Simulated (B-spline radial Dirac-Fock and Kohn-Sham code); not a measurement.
ΔSCF core binding energies without Breit or QED terms, calculated with a radial finite-basis atomic code.

A sound run for the free dubnium atom, [Rn] 5f14 6d3 7s2 (predicted ground configuration): The ground state converged in 12 iterations, with total energy -39698.12871 Ha, virial ratio 1.74837 and highest orbital energy -6.09 eV. ΔSCF binding energies: K (1s) 161916.1 eV, L3 (2p3/2) 23487.7 eV, M5 (3d5/2) 5169.0 eV.

A second run, with one unsound setting: The ground state converged in 16 iterations, with total energy -45107.41296 Ha, virial ratio 1.16147 and highest orbital energy -4.12 eV. ΔSCF binding energies: K (1s) 29938.3 eV, L3 (2p3/2) 14371.9 eV, M5 (3d5/2) 9184.1 eV.

```
iter   energy (Ha)        error
   1   -32576.00908167  7.64e+01
   2   -47394.51187758  2.70e+01
   3   -44961.73496538  1.09e+01
   4   -45091.59379538  3.43e+00
   5   -45079.52910938  3.07e+00
   6   -45105.18849595  7.97e-01
   7   -45107.22591731  1.28e-01
   8   -45107.33728259  4.04e-02
   9   -45107.38201033  2.92e-02
  16   -45107.41296289  6.07e-07
```

Q: Which fault fits the second run best?
A. speed of light below Z
B. mesh too coarse
C. nuclear radius in wrong units
D. unbound anion

A: A. The input had c_factor = 0.2192: c_factor makes c so small that Zα exceeds 1, so any numbers that come out have no meaning.
